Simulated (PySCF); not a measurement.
F2In (SMILES [F][In+][F]), charge +1, singlet, at a GFN2-xTB geometry (such geometries of metal compounds can be far from the true shape) (all electrons, no relativity), with bond 3-1 at 1.25 times its length.

The PySCF input:
```python
from pyscf import gto, scf

mol = gto.M(
    atom='''
In    0.00000000    0.00000000    0.00000000
F     0.00000000    0.00000000    2.02781766
F     0.00000000    0.00000000   -2.53477208
''',
    basis='3-21g',
    charge=1,
    verbose=4,
)

mf = scf.RHF(mol)
mf.kernel()
mo_i, mo_e, stable_i, stable_e = mf.stability(internal=True, external=True, return_status=True, nroots=6, tol=1e-6)
print('internally stable:', stable_i, ' externally stable:', stable_e)
if not stable_e:
    umf = mf.to_uhf() if not hasattr(mf, 'xc') else mf.to_uks()
    umf.scf_summary = {}
    umf.kernel(umf.make_rdm1(mo_e, umf.mo_occ))
```

Q: What does the first, restricted (RHF) solution in this run give for the Mulliken (on the basis functions themselves) charges in atom order, HOMO energy, number of basis functions, total energy, nuclear repulsion energy, HOMO-LUMO gap?

A: 
```json
{
 "Mulliken (on the basis functions themselves) charges in atom order": "In1 1.65, F2 -0.40, F3 -0.25",
 "HOMO energy": "-18.47 eV",
 "number_of_basis_functions": "49",
 "total_energy": "-5912.167578 Ha",
 "nuclear_repulsion_energy": "216.5438 Eh",
 "HOMO-LUMO gap": "10.30 eV"
}
```
This RHF solution is not the lowest state: it is unstable towards UHF, and the run goes on to a broken-symmetry UHF solution at -5912.2324 Ha with <S^2> = 0.91.
